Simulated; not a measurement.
All-electron atom: the dubnium ion Db14+ in [Rn] 5f5 (the NIST ground configuration).

Calculated with a radial shooting solver on a logarithmic mesh with Libxc functionals: non-relativistic Kohn-Sham, LDA (Slater exchange, Perdew-Wang correlation), spin-unpolarised, spherical densities, point nucleus; relativity is left out, which matters for an element this heavy.

Energy parts (hartree):
total: -35049.4918
kinetic: 35041.6805
electron-nucleus: -82161.8256
Hartree: 12586.4286
exchange-correlation: -515.7753

Orbitals (lengths in bohr, moments of r in powers of bohr; <r^-3> diverges for s and p1/2; r(90%) holds 90 % of the orbital's charge):
\begin{tabular}{lrrrrrr}
orbital & occ. & eigenvalue (hartree) & <r^-3> & r(90%) & <1/r> & <r^4> \\ \hline
1s & 2 & -4866.520 & - & 0.0256 & 104.4 & 1.925e-07 \\
2s & 2 & -876.4642 & - & 0.0917 & 24.90 & 0.00002948 \\
2p & 6 & -852.2289 & 42490 & 0.0813 & 24.95 & 0.00001812 \\
3s & 2 & -239.1270 & - & 0.215 & 9.922 & 0.0009086 \\
3p & 6 & -226.8941 & 9901 & 0.207 & 9.898 & 0.0007771 \\
3d & 10 & -203.9595 & 1828 & 0.185 & 9.865 & 0.0004820 \\
4s & 2 & -72.71580 & - & 0.436 & 4.619 & 0.01589 \\
4p & 6 & -66.79797 & 2735 & 0.437 & 4.553 & 0.01586 \\
4d & 10 & -55.67743 & 473.1 & 0.435 & 4.425 & 0.01531 \\
4f & 14 & -40.08619 & 131.2 & 0.419 & 4.237 & 0.01293 \\
5s & 2 & -24.54041 & - & 0.840 & 2.287 & 0.2218 \\
5p & 6 & -21.99432 & 777.2 & 0.866 & 2.211 & 0.2489 \\
5d & 10 & -17.37932 & 121.4 & 0.928 & 2.051 & 0.3225 \\
5f & 5 & -11.50285 & 26.56 & 1.07 & 1.767 & 0.5554 \\
6s & 2 & -10.40926 & - & 1.57 & 1.170 & 2.717 \\
6p & 6 & -9.40946 & 222.0 & 1.65 & 1.112 & 3.296 \\
\end{tabular}

The highest occupied level is 6p at -256.04 eV. For comparison, the ionisation energy in NIST's Atomic Spectra Database is 307 eV (theoretical). In exact Kohn-Sham theory the highest level is minus the ionisation energy, but local and semilocal functionals leave it too shallow, through self-interaction and a potential that decays too fast; potentials with the right tail come closer. The electron density at the nucleus is 8.385e+05 e/bohr^3. The density falls to 0.001 e/bohr^3 at r = 2.42 bohr. Summed over all electrons, <r^2> = 26.82 bohr^2, which gives a Langevin (diamagnetic) susceptibility term of -21.2 x 10^-6 cm^3/mol.

Beside tabulated values, note that spin-unpolarised runs miss the spin-polarisation part of the exchange energy of open shells.

Timing: the run behind this took 0.16 s of wall time on one thread (processor not recorded).
